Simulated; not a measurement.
`O[SiH2][SiH2]O[SiH3]` + CH₃OH → `CO[SiH2]O[SiH3]` + `O[SiH3]`  (cleavage of the Si–Si bond)

Calculated with an electronic-structure code (gas phase, PBE0-D4/def2-TZVP geometries, no zero-point term in ΔE). CBS: MP2 limit from def2 TZ/QZ plus the TZ coupled-cluster correction, frozen cores. This one scheme is used for every species. Functionals use def2-TZVPP. B3LYP here is the variant with VWN-RPA as its local correlation; programs differ in this. HSE06 is defined as in plane-wave codes. One conformer a species, not always the lowest.

```tsv
level	ΔE (kcal/mol)	difference from CCSD(T)/CBS
LDA (SPW92)	-26.0	4.8
PBE-D4	-24.4	6.4
revPBE-D4	-24.6	6.2
BLYP-D4	-28.6	2.2
r2SCAN-D4	-29.5	1.3
B97M-V	-29.5	1.3
PBE0-D4	-26.4	4.4
B3LYP-D4	-29.9	0.9
r2SCANh-D4	-29.8	1.0
r2SCAN0-D4	-30.2	0.6
HSE06-D4	-26.3	4.5
BHLYP-D4	-32.2	-1.4
ωB97X-V	-30.1	0.7
ωB97M-V	-31.6	-0.8
B2PLYP	-32.2	-1.4
PBE-QIDH	-30.3	0.5
PBE	-24.9	5.9
revPBE	-24.7	6.1
BLYP	-29.5	1.3
r2SCAN	-29.6	1.2
PBE0	-26.9	3.9
B3LYP	-30.9	-0.1
r2SCANh	-30.0	0.8
r2SCAN0	-30.5	0.3
HSE06	-26.9	3.9
BHLYP	-33.5	-2.7
CAM-B3LYP	-32.6	-1.8
LC-ωPBE	-29.1	1.7
HF/def2-SVP	-34.2	-3.4
MP2/def2-SVP	-32.6	-1.8
CCSD/def2-SVP	-31.1	-0.3
CCSD(T)/def2-SVP	-30.7	0.1
HF/def2-TZVPP	-36.7	-5.9
SCS-MP2/def2-TZVPP	-33.9	-3.1
CCSD/def2-TZVPP	-32.0	-1.2
HF/def2-QZVPP	-37.1	-6.3
SCS-MP2/def2-QZVPP	-33.7	-2.9
HF/CBS(def2)	-37.1	-6.3
MP2/CBS(def2)	-32.8	-2.0
CCSD/CBS(def2)	-31.5	-0.7
CCSD(T)/CBS	-30.8	0
```

Largest T1 diagnostic among the species: 0.012.

The D4 term adds +1.0 kcal/mol with B3LYP and +0.6 kcal/mol with PBE0; it sums over pairs of atoms, weighted by their polarisabilities, and B3LYP, whose exchange is more repulsive, gets the larger term. From BLYP to BHLYP (50 % exact exchange), in def2-TZVPP and without D4, ΔE moves by −4.0 kcal/mol.

CCSD(T)/CBS has its own doubt, a few kJ/mol and more with outer-core shells, so smaller differences from it don't rank the levels.

Wall times of runs on species here (6 to 13 atoms): revPBE-D4/def2-TZVPP single point (4 runs), 0.8 to 3 s each; BHLYP-D4/def2-TZVPP single point (4 runs), 1 to 4.9 s each; CCSD(T)/def2-SVP single point (4 runs), 0.4 to 8.5 s each; wB97X-V/def2-TZVPP single point (4 runs), 3 to 12 s each; MP2/def2-QZVPP single point (3 runs), 4.3 to 45 s each; CCSD(T)/def2-TZVPP single point (4 runs), 5.5 s to 6 min each. They ran on 2 to 4 threads of Arm Neoverse V1 (where recorded). Some hosts were shared, so the times are rough. The program was a development build.
